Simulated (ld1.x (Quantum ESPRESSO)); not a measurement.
**Before and after: TM potential for polonium**

```json
{
  "Element": "Po (Z = 84)",
  "Generator": "ld1.x (Quantum ESPRESSO) 7.5",
  "Type": "norm-conserving Troullier–Martins (Kleinman–Bylander form)",
  "Functional": "revPBE",
  "Relativity": "scalar-relativistic",
  "Frozen core": "[Xe] 4f14",
  "Valence charge": "16",
  "Reference configuration": "5d10 6s2 6p3 (charge +1)",
  "Partial waves": "6s (bound): rc 1.40 bohr; 5d (bound): rc 1.45 bohr; 6p (bound): rc 2.10 bohr",
  "Local potential": "the p channel",
  "Core correction": "Bessel-smoothed model core inside 1.05 bohr"
}
```

All-electron outer shells of the reference configuration (revPBE, scalar-relativistic, ld1.x):

```tsv
shell	level (eV)	outermost node (bohr)	outermost maximum (bohr)
5p	-114.72	0.47	0.83
5d	-41.73	0.50	0.99
6s	-24.91	0.96	1.77
6p	-12.90	1.10	2.24
```

Change: fully relativistic.

Cutoffs: the cutoffs (Ry, on a coarse ladder) from which the occupation-weighted sum of valence levels, in a spherical-Bessel basis at the reference potential, stays within 10 and 1 mRy of its value at 400 Ry; they do not see the model core or the augmentation charge, which bear on the density cutoff. Errors are all-electron minus pseudo energies relative to the spin-unpolarised reference configuration.

Q: How do hardness, ghosts and transferability respond?

A: The potential gets neither clearly harder nor softer (90 Ry and 180 Ry → 90 Ry and 180 Ry); the miss of the reference levels goes from 0.00 to 2.02 eV; of the 7 tests that both files solve, the error grows in 7 and shrinks in 0 by more than 15 % and 0.3 meV (median size 21.8 → 313.0 meV); neither file shows a bound ghost at the reference potential, the only one tested. In the changed file the local p channel has no projectors, so it cannot carry the spin–orbit splitting, and the file is wrong for that shell.

```tsv
quantity	base	changed
cutoff, loose	90 Ry	90 Ry
cutoff, tight	180 Ry	180 Ry
bound ghosts	none	none
largest miss of a reference level, eV	0.00	2.02
error for 5d10 6s2 6p4, meV [ΔE -9.15 → -9.33 eV]	+5.6	-148
error for 5d10 6s2 6p2, meV [ΔE 16.92 → 17.12 eV]	-7.4	+153
error for 5d10 6s2 6p1, meV [ΔE 42.32 → 42.76 eV]	-22	+313
error for 5d10 6s0 6p6, meV [ΔE 14.04 → 13.28 eV]	-92	-552
error for 5d9 6s2 6p5, meV [ΔE 20.21 → 19.64 eV]	-339	-643
error for 5d10 6s2 6p3.5, meV [ΔE -5.49 → -5.58 eV]	+3.0	-74
error for 5d9 6s2 6p4, meV [ΔE 30.54 → 30.16 eV]	-281	-411
s: phases at 2.31 bohr within 0.05 rad from the reference energy up to (Ry; the scan ends near 5)	1.5	1.3
```

Changed file: These tests converged, but a pseudo level misses the all-electron one widely, so the file describes the atom poorly there or has found another state: 5d10 6s2 6p4: 6p by 1.8 eV; 5d10 6s2 6p2: 6p by 2.3 eV; 5d10 6s2 6p1: 6p by 2.6 eV; 5d10 6s0 6p6: 6p by 2.0 eV; 5d9 6s2 6p5: 6p by 2.1 eV; 5d9 6s2 6p4: 6p by 2.4 eV.

The phases are scanned on a grid, which can step over a narrow ghost, so a range of agreement may be shorter than given.

Of two timed runs behind this, the shorter took 1.5 s of wall time and the longer 1.8 s, on one thread (processor not recorded).
